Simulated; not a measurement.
All-electron atom: Mt in [Rn] 5f14 6d7 7s2 (a chosen configuration; the ground configuration is not known). Calculated with a radial shooting solver on a logarithmic mesh with Libxc functionals: Dirac Kohn-Sham, LDA (Slater exchange, Perdew-Wang correlation), spin-unpolarised, spherical densities, point nucleus; open shells fill j = l - 1/2 first.

Unscreened Slater integrals over Kohn-Sham orbitals (cm^-1). Large and small components are both included.

\begin{tabular}{lr}
integral & value \\ \hline
F0(6d5/2,6d5/2) & 95756 \\
F2(6d5/2,6d5/2) & 49192 \\
F4(6d5/2,6d5/2) & 32299 \\
F0(6d5/2,6d3/2) & 100090 \\
F2(6d5/2,6d3/2) & 51453 \\
G2(6d5/2,6d3/2) & 51158 \\
G4(6d5/2,6d3/2) & 33718 \\
F0(6d5/2,7s1/2) & 81457 \\
G2(6d5/2,7s1/2) & 31943 \\
F0(6d5/2,6p3/2) & 113630 \\
F2(6d5/2,6p3/2) & 53510 \\
G1(6d5/2,6p3/2) & 59871 \\
G3(6d5/2,6p3/2) & 37295 \\
F0(6d3/2,6d3/2) & 105070 \\
F2(6d3/2,6d3/2) & 54576 \\
F0(6d3/2,7s1/2) & 83806 \\
G2(6d3/2,7s1/2) & 28816 \\
F0(6d3/2,6p3/2) & 121140 \\
F2(6d3/2,6p3/2) & 59925 \\
G1(6d3/2,6p3/2) & 70958 \\
G3(6d3/2,6p3/2) & 44162 \\
F0(7s1/2,7s1/2) & 73677 \\
F0(7s1/2,6p3/2) & 90085 \\
G1(7s1/2,6p3/2) & 12557 \\
F0(6p3/2,6p3/2) & 148450 \\
F2(6p3/2,6p3/2) & 81141 \\
\end{tabular}

Run time: the run behind this needed 2.7 s (wall time) on one thread (processor not recorded).
